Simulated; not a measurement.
`CB(N(C)C)N(C)C`. Charge 0, multiplicity 1. Geometry: relaxed with PBE0-D4/def2-TZVP. It is one conformer, not always the lowest.

```xyz
23

C     0.932   -1.844    0.470
B     0.252   -0.452    0.121
N     0.768    0.370   -0.929
C    -0.035    1.260   -1.729
C     2.119    0.289   -1.421
N    -0.909   -0.053    0.851
C    -1.353    1.309    1.007
C    -1.671   -0.964    1.666
H     0.290   -2.665    0.128
H     1.073   -1.989    1.545
H     1.896   -1.999   -0.016
H     0.233    2.318   -1.594
H     0.102    1.029   -2.794
H    -1.093    1.141   -1.502
H     2.570    1.289   -1.473
H     2.164   -0.139   -2.433
H     2.742   -0.314   -0.765
H    -0.622    2.005    0.602
H    -1.475    1.541    2.074
H    -2.323    1.501    0.525
H    -2.738   -0.920    1.410
H    -1.584   -0.722    2.735
H    -1.338   -1.990    1.522
```

Question: What is the dipole moment at B3LYP/def2-TZVPP? (Estimate.)

Answer: Computed: 0.66 D, with components (-0.30, 0.56, -0.16) D in this frame, pointing from negative to positive charge.

Question: And with PBE, r2SCAN, ωB97M-V? (An estimate is asked.)

Answer: the program gave: PBE 0.68 D, r2SCAN 0.65 D, ωB97M-V 0.64 D.

Question: Give the Mulliken charges with B3LYP, ωB97M-V, PBE in def2-TZVPP. (Best estimate.)

Answer: Computed: 
```
atom  B3LYP  ωB97M-V    PBE
  C1  -0.39    -0.45  -0.39
  B2   0.15     0.17   0.05
  N3  -0.15    -0.17  -0.07
  C4  -0.19    -0.28  -0.19
  C5  -0.18    -0.26  -0.19
  N6  -0.15    -0.16  -0.07
  C7  -0.19    -0.28  -0.19
  C8  -0.18    -0.26  -0.18
  H9   0.09     0.12   0.09
 H10   0.09     0.12   0.10
 H11   0.07     0.09   0.07
 H12   0.08     0.12   0.08
 H13   0.09     0.11   0.08
 H14   0.09     0.12   0.09
 H15   0.09     0.11   0.08
 H16   0.08     0.11   0.08
 H17   0.08     0.10   0.08
 H18   0.10     0.12   0.09
 H19   0.09     0.11   0.08
 H20   0.08     0.12   0.08
 H21   0.09     0.12   0.08
 H22   0.08     0.11   0.08
 H23   0.09     0.10   0.08
```

B3LYP here is the variant with VWN-RPA as its local correlation; programs differ in this.

Wall times of runs on this molecule (23 atoms): PBE0-D4/def2-TZVPP single point, 3.3 s; B97M-V/def2-TZVPP single point, 6 s; wB97M-V/def2-TZVPP single point, 8 s; PBE0-D4/def2-TZVP relaxation, 17 s. They ran on one NVIDIA H100 GPU, with 2 threads (processor not recorded). Some GPUs were shared, so the times are rough. The program was a development build.
